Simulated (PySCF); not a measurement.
Screening by computed properties: pick the candidate that meets the target.

Each SMILES stands for a single optimised conformer of the isolated species, non-relativistic unless stated. Electronic properties by PySCF.

Dipoles, sizes and rotational constants follow the conformer. The torsions of the flexible species, by atom-mapped SMILES:
- `[CH:1]#[C:2]/[CH:3]=[CH:4]/[CH2:5][BH:6][C:7]#[C:8][CH3:9]`: C3–C4–C5–B6 -124°, C4–C5–B6–C7 154°
- `[CH2:1]=[C:2]([CH:3]=[O:4])[CH2:5][CH3:6]`: C1–C2–C3–O4 -179°, C1–C2–C5–C6 -107°
- `[CH:1]#[C:2]/[CH:3]=[CH:4]\[CH2:5][BH:6][C:7]#[C:8][CH3:9]`: C3–C4–C5–B6 -124°, C4–C5–B6–C7 159°
- `[BH2:1][CH2:2][CH:3]1[c:4]2[cH:5][cH:6][cH:7][cH:8][c:9]21`: B1–C2–C3–C4 163°

The conformers of `BC1=C[C@@H]2[C@@H]3C=C[C@H]1[C@H]23` and `C1N2CN3CN1C[NH+](C2)C3` aren't listed.

Question: Wanted: HOMO–LUMO gap between 8 eV and 9 eV (CAM-B3LYP/def2-SVPD) and static isotropic polarisability above 110 au (CAM-B3LYP/def2-SVPD), at PBE0-D3(BJ)/def2-SVP geometries. Which candidate meets both?
A. `C1N2CN3CN1C[NH+](C2)C3`
B. `C=C[Si]([SiH3])([SiH3])[SiH3]`
C. `C#C/C=C\CBC#CC`
D. `C1=COCCC1`
E. `BC1=C[C@@H]2[C@@H]3C=C[C@H]1[C@H]23`
F. `O=CC(=C)CC`
G. `C#C/C=C/CBC#CC`

Answer: B. Computed values:
```
                            species  HOMO–LUMO gap  static isotropic polarisability
                     C#C/C=C/CBC#CC        7.12 eV                         119.4 au
                     C#C/C=C\CBC#CC        7.24 eV                         114.8 au
BC1=C[C@@H]2[C@@H]3C=C[C@H]1[C@H]23        7.35 eV                          98.9 au
                         O=CC(=C)CC        8.38 eV                          65.7 au
      C=C[Si]([SiH3])([SiH3])[SiH3]        8.77 eV                         146.3 au
                          C1=COCCC1        8.91 eV                          61.1 au
             C1N2CN3CN1C[NH+](C2)C3        9.30 eV                          83.2 au
```

Question: Wanted: dipole moment between 1 D and 2.7 D (CAM-B3LYP/def2-SVPD) and electronic spatial extent ⟨r²⟩ about the centre of nuclear charge below 1700 bohr² (CAM-B3LYP/def2-SVPD), at PBE0-D3(BJ)/def2-SVP geometries. Which candidate meets both?
A. `C#C/C=C\CBC#CC`
B. `BC12C=CC(C=C1)C=C2`
C. `BCC1c2ccccc21`
D. `C#C/C=C/CBC#CC`
E. `C1CC=COC1`

Answer: E. Computed values:
```csv
species,dipole moment,electronic spatial extent ⟨r²⟩ about the centre of nuclear charge
BCC1c2ccccc21,0.56 D,1308 bohr²
BC12C=CC(C=C1)C=C2,0.79 D,889 bohr²
C1CC=COC1,1.39 D,504 bohr²
C#C/C=C\CBC#CC,2.30 D,2135 bohr²
C#C/C=C/CBC#CC,3.01 D,2607 bohr²
```

Question: Wanted: lowest triplet excitation (Tamm–Dancoff) below 3.2 eV (TDA CAM-B3LYP/def2-SVPD) and lowest singlet excitation below 6.3 eV (TDDFT CAM-B3LYP/def2-SVPD), at PBE0-D3(BJ)/def2-SVP geometries. Which candidate meets both?
A. `C#C/C=C/CBC#CC`
B. `C1=CC2C=CC1(C=C2)B`
C. `BC1=C[C@@H]2[C@@H]3C=C[C@H]1[C@H]23`
D. `C1=COCCC1`
E. `C1N2CN3CN1C[NH+](C2)C3`

Answer: C. Computed values:
| species | lowest triplet excitation (Tamm–Dancoff) | lowest singlet excitation |
| --- | --- | --- |
| BC1=C[C@@H]2[C@@H]3C=C[C@H]1[C@H]23 | 3.08 eV | 4.48 eV |
| C#C/C=C/CBC#CC | 3.39 eV | 4.01 eV |
| C1=CC2C=CC1(C=C2)B | 3.54 eV | 4.33 eV |
| C1=COCCC1 | 4.19 eV | 6.00 eV |
| C1N2CN3CN1C[NH+](C2)C3 | 6.54 eV | 6.65 eV |

Run times: 9 timed runs behind this (TDDFT CAM-B3LYP/def2-SVPD; inputs of 14 to 23 atoms) needed 47 s to 9.1 min of wall time each (median 4.9 min), on one thread of various Arm Neoverse and Intel Xeon processors (where recorded). Some hosts were shared, so the times are rough.
